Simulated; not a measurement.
Geometry (Å), basis def2-TZVP:
```xyz
5

O     -2.06782     0.38865     0.45724
C     -0.93595     0.12927     0.05034
B      0.47447    -0.01172     0.01252
F      1.30828     0.89370    -0.68824
F      1.11370    -1.26808     0.15452
```

Output of a run of the program:

```
Functional definition: B3LYP
integrals: 0.05 GiB planned
812 factors; their error is unknown
mean field: 0.52 GiB planned
mean field evaluation 1: about -9198.6561 eV, gradient 2.8e1 eV
mean field evaluation 2: about -9194.5022 eV, gradient 5.2e1 eV
mean field evaluation 4: about -9200.4145 eV, gradient 5.3e0 eV
mean field evaluation 8: about -9200.4889 eV, gradient 2.7e-1 eV
mean field evaluation 16: about -9200.4890 eV, gradient 6.4e-5 eV
mean field -9200.48901127 eV, -338.1117348489 hartree, gradient 6.4e-5 eV, S^2 0.000000; 0 other end points of the search recorded, 0 dependent functions left out
the calculation of the forces begins
reference -9200.48923389 eV, -338.1117430300 hartree; 19, 19 occupied and 136, 136 virtual orbitals, 812 factors
relax step   1: F+E_penalty+E_count = -9200.59919775 eV  Δ(F+E_penalty+E_count) = +0.000e0 eV  max|allowed force component| = 2.705e0 eV/Å  Δτ_max = 0.0000 Å  (29 SCF iters, accepted)
these checks for a lower state are left out or cut short: starts, cluster_reference, orbital_swaps, neighbouring_geometries, increment
integrals: 0.05 GiB planned
812 factors; their error is unknown
mean field: 0.52 GiB planned
mean field -9200.51389180 eV, -338.1126491914 hartree, gradient 2.7e-5 eV, S^2 0.000000; 0 other end points of the search recorded, 0 dependent functions left out
the calculation of the forces begins
reference -9200.51411368 eV, -338.1126573453 hartree; 19, 19 occupied and 136, 136 virtual orbitals, 812 factors
relax step   2: F+E_penalty+E_count = -9200.62358581 eV  Δ(F+E_penalty+E_count) = -2.439e-2 eV  max|allowed force component| = 6.726e-1 eV/Å  Δτ_max = 0.1191 Å  (40 SCF iters, accepted)
these checks for a lower state are left out or cut short: starts, cluster_reference, orbital_swaps, neighbouring_geometries, increment
integrals: 0.05 GiB planned
812 factors; their error is unknown
mean field: 0.52 GiB planned
mean field evaluation 32: about -9200.5304 eV, gradient 6.9e-6 eV
mean field -9200.53044361 eV, -338.1132574592 hartree, gradient 6.9e-6 eV, S^2 0.000000; 0 other end points of the search recorded, 0 dependent functions left out
the calculation of the forces begins
reference -9200.53066648 eV, -338.1132656495 hartree; 19, 19 occupied and 136, 136 virtual orbitals, 812 factors
relax step   3: F+E_penalty+E_count = -9200.64011213 eV  Δ(F+E_penalty+E_count) = -1.653e-2 eV  max|allowed force component| = 1.012e0 eV/Å  Δτ_max = 0.0978 Å  (43 SCF iters, accepted)
these checks for a lower state are left out or cut short: starts, cluster_reference, orbital_swaps, neighbouring_geometries, increment
integrals: 0.05 GiB planned
812 factors; their error is unknown
mean field: 0.52 GiB planned
mean field -9200.54470118 eV, -338.1137814151 hartree, gradient 8.0e-6 eV, S^2 0.000000; 0 other end points of the search recorded, 0 dependent functions left out
the calculation of the forces begins
reference -9200.54492347 eV, -338.1137895841 hartree; 19, 19 occupied and 136, 136 virtual orbitals, 812 factors
relax step   4: F+E_penalty+E_count = -9200.65444695 eV  Δ(F+E_penalty+E_count) = -1.433e-2 eV  max|allowed force component| = 7.001e-1 eV/Å  Δτ_max = 0.0226 Å  (36 SCF iters, accepted)
these checks for a lower state are left out or cut short: starts, cluster_reference, orbital_swaps, neighbouring_geometries, increment
integrals: 0.05 GiB planned
812 factors; their error is unknown
mean field: 0.52 GiB planned
mean field -9200.55499140 eV, -338.1141595738 hartree, gradient 2.7e-5 eV, S^2 0.000000; 0 other end points of the search recorded, 0 dependent functions left out
the calculation of the forces begins
reference -9200.55521333 eV, -338.1141677295 hartree; 19, 19 occupied and 136, 136 virtual orbitals, 812 factors
relax step   5: F+E_penalty+E_count = -9200.66490706 eV  Δ(F+E_penalty+E_count) = -1.046e-2 eV  max|allowed force component| = 4.024e-1 eV/Å  Δτ_max = 0.0144 Å  (36 SCF iters, accepted)
these checks for a lower state are left out or cut short: starts, cluster_reference, orbital_swaps, neighbouring_geometries, increment
integrals: 0.05 GiB planned
812 factors; their error is unknown
mean field: 0.52 GiB planned
mean field -9200.56495803 eV, -338.1145258408 hartree, gradient 1.9e-5 eV, S^2 0.000000; 0 other end points of the search recorded, 0 dependent functions left out
the calculation of the forces begins
reference -9200.56518199 eV, -338.1145340710 hartree; 19, 19 occupied and 136, 136 virtual orbitals, 812 factors
relax step   6: F+E_penalty+E_count = -9200.67469989 eV  Δ(F+E_penalty+E_count) = -9.793e-3 eV  max|allowed force component| = 6.667e-1 eV/Å  Δτ_max = 0.1274 Å  (39 SCF iters, accepted)
these checks for a lower state are left out or cut short: starts, cluster_reference, orbital_swaps, neighbouring_geometries, increment
integrals: 0.05 GiB planned
812 factors; their error is unknown
mean field: 0.52 GiB planned
mean field -9200.57537028 eV, -338.1149084838 hartree, gradient 1.7e-5 eV, S^2 0.000000; 0 other end points of the search recorded, 0 dependent functions left out
the calculation of the forces begins
reference -9200.57559403 eV, -338.1149167066 hartree; 19, 19 occupied and 136, 136 virtual orbitals, 812 factors
relax step   7: F+E_penalty+E_count = -9200.68519667 eV  Δ(F+E_penalty+E_count) = -1.050e-2 eV  max|allowed force component| = 1.959e-1 eV/Å  Δτ_max = 0.0167 Å  (36 SCF iters, accepted)
these checks for a lower state are left out or cut short: starts, cluster_reference, orbital_swaps, neighbouring_geometries, increment
integrals: 0.05 GiB planned
812 factors; their error is unknown
mean field: 0.52 GiB planned
mean field evaluation 64: about -9200.5762 eV, gradient 2.3e-1 eV
mean field -9200.57627973 eV, -338.1149419057 hartree, gradient 1.9e-5 eV, S^2 0.000000; 0 other end points of the search recorded, 0 dependent functions left out
the calculation of the forces begins
reference -9200.57650326 eV, -338.1149501200 hartree; 19, 19 occupied and 136, 136 virtual orbitals, 812 factors
relax step   8: F+E_penalty+E_count = -9200.68620299 eV  Δ(F+E_penalty+E_count) = -1.006e-3 eV  max|allowed force component| = 2.091e-1 eV/Å  Δτ_max = 0.0097 Å  (34 SCF iters, accepted)
these checks for a lower state are left out or cut short: starts, cluster_reference, orbital_swaps, neighbouring_geometries, increment
integrals: 0.05 GiB planned
812 factors; their error is unknown
mean field: 0.52 GiB planned
mean field -9200.57590177 eV, -338.1149280159 hartree, gradient 1.8e-5 eV, S^2 0.000000; 0 other end points of the search recorded, 0 dependent functions left out
the calculation of the forces begins
reference -9200.57612538 eV, -338.1149362332 hartree; 19, 19 occupied and 136, 136 virtual orbitals, 812 factors
relax step   9: F+E_penalty+E_count = -9200.68586238 eV  Δ(F+E_penalty+E_count) = +3.406e-4 eV  max|allowed force component| = 1.146e-1 eV/Å  Δτ_max = 0.0155 Å  (34 SCF iters, rejected (line search))
these checks for a lower state are left out or cut short: starts, cluster_reference, orbital_swaps, neighbouring_geometries, increment
integrals: 0.05 GiB planned
812 factors; their error is unknown
mean field: 0.52 GiB planned
mean field -9200.57658929 eV, -338.1149532818 hartree, gradient 1.9e-5 eV, S^2 0.000000; 0 other end points of the search recorded, 0 dependent functions left out
the calculation of the forces begins
reference -9200.57681288 eV, -338.1149614984 hartree; 19, 19 occupied and 136, 136 virtual orbitals, 812 factors
relax step  10: F+E_penalty+E_count = -9200.68653335 eV  Δ(F+E_penalty+E_count) = -3.304e-4 eV  max|allowed force component| = 3.854e-3 eV/Å  Δτ_max = 0.0016 Å  (36 SCF iters, accepted)
these checks for a lower state are left out or cut short: starts, cluster_reference, orbital_swaps, neighbouring_geometries, increment
integrals: 0.05 GiB planned
812 factors; their error is unknown
mean field: 0.52 GiB planned
mean field -9200.57659079 eV, -338.1149533368 hartree, gradient 1.9e-5 eV, S^2 0.000000; 0 other end points of the search recorded, 0 dependent functions left out
the calculation of the forces begins
reference -9200.57681438 eV, -338.1149615535 hartree; 19, 19 occupied and 136, 136 virtual orbitals, 812 factors
relax step  11: F+E_penalty+E_count = -9200.68653361 eV  Δ(F+E_penalty+E_count) = -2.570e-7 eV  max|allowed force component| = 1.769e-4 eV/Å  Δτ_max = 0.0001 Å  (37 SCF iters, accepted)
integrals: 0.05 GiB planned
812 factors; their error is unknown
mean field: 0.52 GiB planned
mean field evaluation 96: about -9200.5766 eV, gradient 1.9e-5 eV
mean field -9200.57659079 eV, -338.1149533368 hartree, gradient 1.9e-5 eV, S^2 0.000000; 1 other end points of the search recorded, 0 dependent functions left out
the calculation of the forces begins
reference -9200.57681438 eV, -338.1149615535 hartree; 19, 19 occupied and 136, 136 virtual orbitals, 812 factors
Total energy: -9200.68675719 eV, -338.1190018774 hartree
Atom 0 at    -2.088453     0.370353     0.404189 Å, force     0.000039    -0.000054     0.000024 eV/Å
Atom 1 at    -0.916863     0.175356     0.173563 Å, force    -0.000122     0.000053    -0.000002 eV/Å
Atom 2 at     0.468896    -0.055255    -0.099254 Å, force    -0.000084     0.000086    -0.000029 eV/Å
Atom 3 at     1.311825     0.905454    -0.668803 Å, force     0.000112     0.000093    -0.000053 eV/Å
Atom 4 at     1.117276    -1.264108     0.176688 Å, force     0.000054    -0.000177     0.000061 eV/Å
Dipole moment:     0.234799    -0.039085    -0.046223 e Å
```

Q: Write an input that produces this run.

A: One answer among several that fit: 
Input:
```yaml
crystal:
  periodic: [false, false, false]
  atoms:
    - {symbol: O, position_ang: [-2.06781993, 0.38864619, 0.45723821]}
    - {symbol: C, position_ang: [-0.93595206, 0.12926524, 0.05034410]}
    - {symbol: B, position_ang: [0.47447164, -0.01172477, 0.01252231]}
    - {symbol: F, position_ang: [1.30828178, 0.89369781, -0.68823989]}
    - {symbol: F, position_ang: [1.11369939, -1.26808356, 0.15451884]}
basis:
  gaussian:
    orbitals: def2-TZVP
hamiltonian:
  xc: b3lyp
  dispersion: d3bj
total_charge: -1
relax: {f_tol: 0.002, max_steps: 150}
```
